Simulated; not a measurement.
Species: Po20+. Configuration: [Kr] 4d10 4f14 5s2 5p2.

Calculated with a radial shooting solver on a logarithmic mesh with Libxc functionals: Dirac Kohn-Sham, BLYP, spin-unpolarised, spherical densities, finite nucleus; open shells fill j = l - 1/2 first; Fermi nuclear charge, rms radius 5.5628 fm.

Energy parts (hartree):
part                       energy
total                 -22093.7304
kinetic                25950.9335
electron-nucleus      -54990.4940
Hartree                 7336.6961
exchange-correlation    -390.8659

Orbitals (lengths in bohr, moments of r in powers of bohr; <r^-3> diverges for s and p1/2):
| orbital | occ. | eigenvalue (hartree) | <1/r> | <r^-3> |
|---|---|---|---|---|
| 1s1/2 | 2 | -3436.755 | 105.1 | - |
| 2s1/2 | 2 | -633.9014 | 26.12 | - |
| 2p1/2 | 2 | -610.3880 | 26.09 | - |
| 2p3/2 | 4 | -520.0636 | 20.53 | 25490 |
| 3s1/2 | 2 | -166.5218 | 9.577 | - |
| 3p1/2 | 2 | -155.8121 | 9.493 | - |
| 3p3/2 | 4 | -135.4859 | 8.034 | 6091 |
| 3d3/2 | 4 | -117.8883 | 7.937 | 1074 |
| 3d5/2 | 6 | -113.5884 | 7.618 | 866.6 |
| 4s1/2 | 2 | -51.30371 | 4.093 | - |
| 4p1/2 | 2 | -46.59967 | 3.988 | - |
| 4p3/2 | 4 | -41.50147 | 3.487 | 1539 |
| 4d3/2 | 4 | -33.82392 | 3.303 | 249.6 |
| 4d5/2 | 6 | -32.86199 | 3.193 | 197.0 |
| 4f5/2 | 6 | -22.84400 | 2.903 | 45.76 |
| 4f7/2 | 8 | -22.61144 | 2.863 | 43.35 |
| 5s1/2 | 2 | -21.47902 | 1.887 | - |
| 5p1/2 | 2 | -19.64236 | 1.803 | - |
| 5p3/2 | 0 | -18.29371 | 1.643 | 418.0 |

The highest occupied level is 5p1/2 at -534.50 eV. Summed over all electrons, <r^2> = 9.287 bohr^2, which gives a Langevin (diamagnetic) susceptibility term of -7.36 x 10^-6 cm^3/mol. The density falls to 0.001 e/bohr^3 at r = 1.67 bohr. The electron density at the nucleus is 3.219e+06 e/bohr^3. For comparison, the ionisation energy in NIST's Atomic Spectra Database is 560 eV (theoretical). In exact Kohn-Sham theory the highest level is minus the ionisation energy; the functional's error, spin-orbit coupling or QED terms that a run lacks, the filling of open shells and the uncertainty of a tabulated value can all part the two.

Beside tabulated values, note that spin-unpolarised runs miss the spin-polarisation part of the exchange energy of open shells.

The calculation behind this needed 0.11 s on one thread (processor not recorded).
